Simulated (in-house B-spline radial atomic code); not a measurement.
Inner levels of livermorium as electrons are removed. A shift is the extra binding of the orbital against the neutral atom ([Rn] 5f14 6d10 7s2 7p4). Computed with an all-electron radial atomic-structure program (B-spline basis): non-relativistic Hartree-Fock, average of the configuration, point nuclei.

For ions that NIST doesn't list, the configuration is carried over from the isoelectronic series.

This level leaves out relativity, spin-orbit splitting included, which matters for heavy ions.

| ion | configuration | shift of 4f (eV) | shift of 2p (eV) | shift of 4d (eV) | radius of 4f (bohr) | radius of 2p (bohr) | radius of 4d (bohr) | Σ<r²> (bohr²) | change of density at nucleus (bohr⁻³) |
| --- | --- | --- | --- | --- | --- | --- | --- | --- | --- |
| Lv39+ | [Xe] 4f14 5d9 | 1218.52 | 1270.24 | 1211.46 | 0.23266 | 0.045462 | 0.25504 | 7.3566 | 21.97 |
| Lv40+ | [Xe] 4f14 5d8 | 1272.57 | 1330.35 | 1264.64 | 0.23237 | 0.045461 | 0.25481 | 7.0206 | 78.86 |
| Lv41+ | [Xe] 4f14 5d7 | ? | ? | ? | ? | ? | ? | ? | ? |
| Lv42+ | [Xe] 4f14 5d6 | 1382.2 | 1452.67 | 1372.47 | 0.23178 | 0.045458 | 0.25435 | 6.3682 | 195.94 |
| Lv43+ | [Xe] 4f14 5d5 | 1437.78 | 1514.87 | 1427.11 | 0.23147 | 0.045456 | 0.25411 | 6.0514 | 256.11 |
| Lv44+ | [Xe] 4f14 5d4 | 1493.87 | 1577.78 | 1482.23 | 0.23116 | 0.045454 | 0.25386 | 5.7408 | 317.41 |
| Lv45+ | [Xe] 4f14 5d3 | 1550.46 | 1641.37 | 1537.82 | 0.23085 | 0.045453 | 0.25361 | 5.436 | 379.8 |
| Lv46+ | [Xe] 4f14 5d2 | ? | ? | ? | ? | ? | ? | ? | ? |
| Lv47+ | [Xe] 4f14 5d1 | 1665.15 | 1770.65 | 1650.45 | 0.2302 | 0.045449 | 0.25308 | 4.8436 | 507.88 |
| Lv48+ | [Xe] 4f14 | 1723.24 | 1836.32 | 1707.47 | 0.22987 | 0.045447 | 0.25281 | 4.5557 | 573.57 |
| Lv49+ | [Kr] 4d10 4f14 5s2 5p5 | 1782.01 | 1902.42 | 1765.3 | 0.22955 | 0.045446 | 0.25254 | 4.2786 | 643.32 |
| Lv50+ | [Kr] 4d10 4f14 5s2 5p4 | 1841.2 | 1969.09 | 1823.54 | 0.22922 | 0.045444 | 0.25226 | 4.0058 | 714.05 |
| Lv51+ | [Kr] 4d10 4f14 5s2 5p3 | ? | ? | ? | ? | ? | ? | ? | ? |
| Lv52+ | [Kr] 4d10 4f14 5s2 5p2 | 1960.81 | 2104.14 | 1941.18 | 0.22855 | 0.04544 | 0.25169 | 3.4724 | 858.45 |
| Lv53+ | [Kr] 4d10 4f14 5s2 5p1 | 2021.24 | 2172.53 | 2000.58 | 0.22822 | 0.045438 | 0.2514 | 3.2116 | 932.15 |

(1) Fill in the row of Lv41+.

(2) Fill in the row of Lv46+.

(3) Fill in the row of Lv51+.

Answers

(1) shift of 4f (eV): 1327.13; shift of 2p (eV): 1391.16; shift of 4d (eV): 1318.31; radius of 4f (bohr): 0.23208; radius of 2p (bohr): 0.045459; radius of 4d (bohr): 0.25458; Σ<r²> (bohr²): 6.6911; change of density at nucleus (bohr⁻³): 136.85.

(2) shift of 4f (eV): 1607.55; shift of 2p (eV): 1705.67; shift of 4d (eV): 1593.9; radius of 4f (bohr): 0.23053; radius of 2p (bohr): 0.045451; radius of 4d (bohr): 0.25335; Σ<r²> (bohr²): 5.137; change of density at nucleus (bohr⁻³): 443.29.

(3) shift of 4f (eV): 1900.8; shift of 2p (eV): 2036.33; shift of 4d (eV): 1882.16; radius of 4f (bohr): 0.22889; radius of 2p (bohr): 0.045442; radius of 4d (bohr): 0.25197; Σ<r²> (bohr²): 3.737; change of density at nucleus (bohr⁻³): 785.75.

Run times: 16 timed runs behind this took 0.06 to 0.14 s of wall time each (median 0.11 s), on one thread (processor not recorded).
